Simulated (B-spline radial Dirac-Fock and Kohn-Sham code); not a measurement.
## Auger parameter of dubnium: the K level and its strongest K-LL line

Calculated with a radial finite-basis atomic code, using Dirac-Fock energy differences between relaxed states, corrected for Breit and QED terms. The modified Auger parameter α′ is the binding energy plus the kinetic energy of the Auger electron; it does not depend on the energy zero. For free ions it tends to fall with charge, since less charge screens the final holes.

| species | configuration | binding 1s (eV) | Auger line | kinetic (eV) | α′ (eV) |
| --- | --- | --- | --- | --- | --- |
| Db | [Rn] 5f14 6d3 7s2 | 160730.3 | L1L2 J=1 | 97546.7 | 258277.0 |
| Db | [Rn] 5f14 6d2 7s2 7p1 | 160733.7 | L1L2 J=1 | 97542.5 | 258276.3 |
| Db | [Rn] 5f14 6d4 7s1 | 160728.8 | L1L2 J=1 | 97549.0 | 258277.8 |
| Db⁺ | [Rn] 5f14 6d2 7s2 | 160740.3 | L1L2 J=1 | 97534.7 | 258275.0 |
| Db²⁺ | [Rn] 5f14 6d2 7s1 | 160749.6 | L1L2 J=1 | 97524.4 | 258274.0 |
| Db³⁺ | [Rn] 5f14 6d2 | 160759.8 | L1L2 J=1 | 97513.5 | 258273.2 |
| Db⁴⁺ | [Rn] 5f14 6d1 | 160773.1 | L1L2 J=1 | 97498.7 | 258271.9 |
| Db⁵⁺ | [Rn] 5f14 | 160787.5 | L1L2 J=1 | 97483.0 | 258270.6 |
| Db⁶⁺ | [Rn] 5f13 | 160810.7 | L1L2 J=1 | 97457.3 | 258268.0 |
| Db⁷⁺ | [Rn] 5f12 | 160835.2 | L1L2 J=1 | 97430.3 | 258265.5 |

Time and hardware: 3 of the runs behind this took 41 s to 1.9 min of wall time each, on one thread of various Arm Neoverse and Intel Xeon processors. The hosts were shared with other jobs, which can slow a run.
